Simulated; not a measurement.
Consider the formal exchange of groups at a C–F bond: `OBC(F)Cl` + BH₃ → `BC(Cl)BO` + H–F.

Isolated molecules relaxed with PBE0-D4/def2-TZVP; ΔE leaves out vibrations. CCSD(T)/CBS is the MP2 limit (def2-TZVPP, def2-QZVPP) plus CCSD(T) − MP2 in def2-TZVPP, frozen cores. This one scheme is used for every species. DFT in def2-TZVPP. B3LYP here is the variant with VWN-RPA as its local correlation; programs differ in this. One conformer a species, not always the lowest.

`OBC(F)Cl`:

Z-matrix (Å, degrees):
```
C
B 1 1.589
Cl 1 1.786 2 105.0
F 1 1.375 2 111.4 3 -117.8
H 1 1.091 2 116.9 3 117.5
O 2 1.340 1 119.4 3 108.3
H 2 1.193 1 121.0 3 -70.8
H 6 0.965 2 112.7 1 1.7
```

BH₃:

Z-matrix (Å, degrees):
```
B
H 1 1.193
H 1 1.193 2 120.0
H 1 1.193 2 120.0 3 180.0
```

`BC(Cl)BO`:

Cartesian coordinates in Å:
```
B -1.375 0.145 0.737
C -0.229 -0.545 -0.028
Cl 0.768 -1.688 0.935
B 0.677 0.530 -0.770
O 1.997 0.596 -0.560
H -2.168 0.768 0.093
H -1.464 0.095 1.924
H -0.674 -1.112 -0.859
H 0.179 1.293 -1.543
H 2.288 -0.081 0.071
```

H–F:

Z-matrix (Å, degrees):
```
F
H 1 0.920
```

```tsv
level	ΔE (kcal/mol)	difference from CCSD(T)/CBS
r2SCAN-D4	-26.5	2.2
PBE0-D4	-28.1	0.6
B3LYP-D4	-25.1	3.6
ωB97M-V	-26.2	2.5
B2PLYP	-25.3	3.4
PBE	-26.6	2.1
r2SCAN	-26.3	2.4
PBE0	-27.3	1.4
HF/def2-TZVPP	-20.3	8.4
MP2/def2-TZVPP	-29.7	-1.0
CCSD/def2-TZVPP	-26.4	2.3
CCSD(T)/def2-TZVPP	-27.1	1.6
HF/def2-QZVPP	-20.5	8.2
HF/CBS(def2)	-20.5	8.2
MP2/CBS(def2)	-31.4	-2.7
CCSD/CBS(def2)	-28.1	0.6
CCSD(T)/CBS	-28.7	0
```

Largest T1 diagnostic among the species: 0.013.

In def2-TZVPP, CCSD(T) changes the Hartree–Fock value by −6.8 kcal/mol (the triples alone add −0.6 kcal/mol) and MP2 changes it by −9.4 kcal/mol. The D4 term adds −1.6 kcal/mol with B3LYP and −0.8 kcal/mol with PBE0; it sums over pairs of atoms, weighted by their polarisabilities, and B3LYP, whose exchange is more repulsive, gets the larger term.

CCSD(T)/CBS has its own doubt, a few kJ/mol and more with outer-core shells, so smaller differences from it don't rank the levels.

Wall times of runs on species here (2 to 10 atoms): B97M-V/def2-TZVPP single point (3 runs), 0.45 to 12 s each on 2 threads; r2SCAN-D4/def2-TZVPP single point (4 runs), 0.5 to 6.5 s each on 2 to 4 threads; CCSD(T)/def2-QZVPP single point (2 runs), 0.75 to 4.6 s each on 2 threads; PBE0-D4/def2-TZVP vibrational analysis (3 runs), 1.2 s to 2.3 min each on 2 threads; PBE0-D4/def2-TZVP relaxation (4 runs), 0.76 to 39 s each on 2 to 4 threads; CCSD(T)/def2-TZVPP single point (4 runs), 0.25 s to 2.1 min each on 2 to 4 threads. They ran on Arm Neoverse V1 or Intel Xeon Platinum 8488C (where recorded). Some hosts were shared, and the program was a development build.
